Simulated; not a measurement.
Isolated molecules relaxed with PBE0-D4/def2-TZVP; ΔE leaves out vibrations. CCSD(T)/CBS adds triple-zeta CCSD(T) − MP2 to the extrapolated MP2 energy (def2 sets, frozen cores). DFT in def2-TZVPP. B3LYP here is the variant with VWN-RPA as its local correlation; programs differ in this. One conformer a species, not always the lowest.

Reaction (ligand exchange at the Si–C bond): `N=C([SiH3])CCl` + `[OH][Al]([F])[SH]` → `[F][Al]([SH])[O][SiH3]` + `N=CCCl`

```csv
level,ΔE (eV)
PBE-D4,-1.08
ωB97X-V,-1.27
r2SCAN,-1.24
B3LYP,-1.31
HF/def2-QZVPP,-1.61
MP2/def2-QZVPP,-1.28
MP2/CBS(def2),-1.26
CCSD/CBS(def2),-1.32
```

What does CCSD(T)/CBS give? (Estimate.)

Computed: -1.26 eV. The listed levels differ from it by 0.18, -0.01, 0.02, -0.05, -0.35, -0.02, 0.00, -0.06 eV.

Largest T1 diagnostic among the species: 0.012.

The D4 term adds +0.04 eV with B3LYP and +0.02 eV with PBE0; it sums over pairs of atoms, weighted by their polarisabilities, and B3LYP, whose exchange is more repulsive, gets the larger term. From PBE to PBE0 (25 % exact exchange), in def2-TZVPP and without D4, ΔE moves by −0.10 eV.

CCSD(T)/CBS has its own doubt, a few kJ/mol and more with outer-core shells, so smaller differences from it don't rank the levels.

Wall times of runs on species here (6 to 11 atoms): PBE-D4/def2-TZVPP single point (4 runs), 2.5 to 2.8 s each; PBE0-D4/def2-TZVP vibrational analysis (3 runs), 96 s to 2.2 min each. They ran on 2 to 4 threads of Arm Neoverse V1 or Arm Neoverse V2 (where recorded). Some hosts were shared, so the times are rough. The program was a development build.
